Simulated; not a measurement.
Values are calculated unless marked as measured or tabulated.
Species: Po46+. Configuration: [Ar] 3d10 4s2 4p5 4d2 5s1 (not the ground configuration). Code: a radial shooting solver on a logarithmic mesh with Libxc functionals. Model: scalar-relativistic Kohn-Sham, PBEsol, spin-polarised, spherical densities, point nucleus; open shells are filled with parallel spins first (spin-orbit coupling, left out, can overturn this in heavy ions).

Radial electron density D(r) = 4 pi r^2 rho(r):

r (bohr),D(r) (e/bohr),spin D(r)
0.0008769,11.66,0.0224
0.001124,16.53,0.0316
0.001452,23.42,0.0443
0.001875,32.63,0.0610
0.002403,44.10,0.0811
0.003104,58.61,0.105
0.004009,75.24,0.132
0.005179,92.41,0.157
0.006637,107.0,0.176
0.008573,116.6,0.191
0.01107,117.9,0.213
0.01419,112.1,0.274
0.01833,105.2,0.435
0.02368,108.3,0.743
0.03059,127.4,1.15
0.0392,151.5,1.47
0.05063,158.3,1.61
0.06541,137.5,2.01
0.08382,119.2,3.38
0.1083,131.5,4.85
0.1399,141.6,3.19
0.1807,102.9,0.142
0.2315,57.07,3.89
0.2991,45.02,11.5
0.3863,33.44,10.4
0.495,14.02,6.01
0.6395,4.203,3.23
0.826,0.8421,0.809
1.067,0.05335,0.0531
1.367,0.0007554,0.000755

D(r) has 3 maxima, at r = 0.0101, 0.0475, 0.132 bohr, and minima at 0.0199, 0.0865 bohr, inside which lie 1.87, 10.94 electrons.

Timing: the calculation behind this took 0.22 s of wall time on one thread (processor not recorded).
